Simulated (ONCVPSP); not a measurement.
## Sn: ONCV pseudisation with PBE, scalar-relativistic reference atom.

Sn (Z = 50), optimised norm-conserving Vanderbilt (ONCV), made with ONCVPSP 4.0.1 (PBE, scalar-relativistic). Core [Kr], reference 4d10 5s2 5p2. Waves: 5s: rc 1.80 bohr, ncon 4, nbas 8, qcut 4.1 1/bohr, 2 projectors, debl 0.9 Ha; 5p: rc 2.30 bohr, ncon 5, nbas 8, qcut 3.5 1/bohr, 2 projectors, debl 2.9 Ha; 4d: rc 1.15 bohr, ncon 5, nbas 9, qcut 8.4 1/bohr, 2 projectors, debl 2.7 Ha. Local part: polynomial inside 1.10 bohr (lpopt 5, dvloc0 1 Ha). Core correction: polynomial model core, fcfact 0.4.

All-electron outer shells of the reference configuration (PBE, scalar-relativistic, ld1.x):

```json
{"shell": "4s", "level (eV)": "-133.93", "outermost node (bohr)": "0.40", "outermost maximum (bohr)": "0.74"}
{"shell": "4p", "level (eV)": "-89.70", "outermost node (bohr)": "0.41", "outermost maximum (bohr)": "0.79"}
{"shell": "4d", "level (eV)": "-25.84", "outermost node (bohr)": "0.39", "outermost maximum (bohr)": "0.88"}
{"shell": "5s", "level (eV)": "-10.55", "outermost node (bohr)": "0.98", "outermost maximum (bohr)": "2.01"}
{"shell": "5p", "level (eV)": "-3.69", "outermost node (bohr)": "1.09", "outermost maximum (bohr)": "2.55"}
```

Task: Does the generator finish with these settings?

Result: No. ONCVPSP 4.0.1 stopped with "ERROR pspot: first pseudo wave function has node, program will stop": the optimised pseudo-wave of the first projector has a node, so the radial equation cannot be inverted for a potential. It happened in the s channel.

The ONCVPSP run behind this lasted 0.42 s of wall time on one thread (processor not recorded).
